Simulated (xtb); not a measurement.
CH4OZn (SMILES [CH3][Zn][OH]), singlet, from a rough starting geometry (GFN-xTB shapes and energies of metal compounds can be far from the true ones).

The xtb input:
```
$ xtb mol.xyz --gfn 2 --opt vtight --json

# file mol.xyz
7

Zn     0.07115421    -0.46628221     0.54275902
C     -0.15216521     1.10585010    -0.61892551
H     -0.85564227     1.84625540    -0.22895209
H     -0.42143054     0.77869338    -1.58407056
H      0.80770095     1.60680228    -0.70295319
O      0.29646673    -2.19825570     0.91743169
H      0.27771372    -2.70689181     1.67094519
```

**Question.** What does this run give for the total energy at the end of the optimisation, dipole moment, HOMO-LUMO gap?

**Answer.** 
| Item | Result |
|---|---|
| total energy at the end of the optimisation | -8.7656 Eh |
| dipole moment | 2.04 D |
| HOMO-LUMO gap | 4.66 eV |
